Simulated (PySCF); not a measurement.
Choosing a molecule for a target property.

Each SMILES stands for a single optimised conformer of the isolated species, non-relativistic unless stated. Electronic properties by PySCF.

Dipoles, sizes and rotational constants follow the conformer. The torsions of the flexible species, by atom-mapped SMILES:
- `[CH:1]#[C:2][C:3](/[CH:4]=[N:5]\[CH3:6])=[CH:7]\[N:8]([CH3:9])[CH3:10]`: C2–C3–C4–N5 11°, C3–C7–N8–C9 -5°
- `[CH3:1][SiH:2]([CH3:3])[N:4]([NH2:5])[CH:6]1[CH2:7][CH2:8]1`: C1–Si2–N4–N5 -50°, Si2–N4–C6–C7 -142°, H–N5–N4–Si2 149°, H–N5–N4–Si2 -93°
- `[CH3:1][CH2:2][P:3]([C:4]#[C:5][PH2:6])[C:7]([F:8])=[C:9]([F:10])[F:11]`: C1–C2–P3–C4 -70°, C2–P3–C7–F8 -38°
- `[CH3:1][Si@H:2]([C:3]#[C:4][CH:5]1[CH2:6][CH2:7]1)[SiH2:8][SiH3:9]`: C1–Si2–Si8–Si9 97°
- `[CH3:1][O:2][CH2:3]/[C:4]([C:5]#[N:6])=[CH:7]\[CH2:8][OH:9]`: C1–O2–C3–C4 -178°, O2–C3–C4–C5 120°, C4–C7–C8–O9 79°, H–O9–C8–C7 -59°
- `[CH3:1][C:2](=[O:3])/[CH:4]=[CH:5]/[Cl:6]`: C1–C2–C4–C5 179°
- `[CH2:1]=[CH:2][CH2:3][n:4]1[n:5][cH:6][cH:7][c:8]1[CH2:9][CH3:10]`: C1–C2–C3–N4 131°, C2–C3–N4–N5 106°, C7–C8–C9–C10 91°

Task: Wanted: dipole moment between 1.6 D and 3 D (PBE0/pcSseg-1) and HOMO energy below -7.4 eV (PBE0/pcSseg-1), at GFN2-xTB geometries. Which candidate meets both?
A. `CC(=O)/C=C/Cl`
B. `C[Si@H](C#CC1CC1)[SiH2][SiH3]`
C. `COC/C(C#N)=C\CO`
D. `C#CC(/C=N\C)=C\N(C)C`
E. `CCP(C#CP)C(F)=C(F)F`
F. `C[SiH](C)N(N)C1CC1`

Result: A. Computed values:
```
                      species  dipole moment  HOMO energy
C[Si@H](C#CC1CC1)[SiH2][SiH3]         1.24 D     -7.15 eV
          CCP(C#CP)C(F)=C(F)F         1.48 D     -6.82 eV
           C[SiH](C)N(N)C1CC1         1.69 D     -6.43 eV
                CC(=O)/C=C/Cl         2.33 D     -7.56 eV
              COC/C(C#N)=C\CO         4.23 D     -7.83 eV
         C#CC(/C=N\C)=C\N(C)C         5.68 D     -5.52 eV
```

Task: Wanted: HOMO–LUMO gap above 7.3 eV (PBE0/pcSseg-1) and smallest rotational constant above 0.5 GHz (GFN2-xTB), at GFN2-xTB geometries. Which candidate meets both?
A. `CCP(C#CP)C(F)=C(F)F`
B. `C1C(C#C[Si@H]([SiH2][SiH3])C)C1`
C. `C=CCn1nccc1CC`
D. `C#CC(/C=N\C)=C\N(C)C`
E. `CC(=O)/C=C/Cl`
F. `C[SiH](C)N(N)C1CC1`

Result: F. Computed values:
```
                        species  HOMO–LUMO gap  smallest rotational constant
           C#CC(/C=N\C)=C\N(C)C        4.97 eV                     0.605 GHz
                  CC(=O)/C=C/Cl        5.64 eV                     1.082 GHz
            CCP(C#CP)C(F)=C(F)F        6.12 eV                     0.365 GHz
                  C=CCn1nccc1CC        6.67 eV                     0.805 GHz
C1C(C#C[Si@H]([SiH2][SiH3])C)C1        6.81 eV                     0.419 GHz
             C[SiH](C)N(N)C1CC1        7.79 eV                     0.932 GHz
```

Run times: 7 timed runs behind this (PBE0/pcSseg-1 NMR shielding; inputs of 11 to 23 atoms) took 11 to 96 s of wall time each (median 49 s), on one thread of various Arm Neoverse and Intel Xeon processors (where recorded). Some hosts were shared with other jobs, which can slow a run.
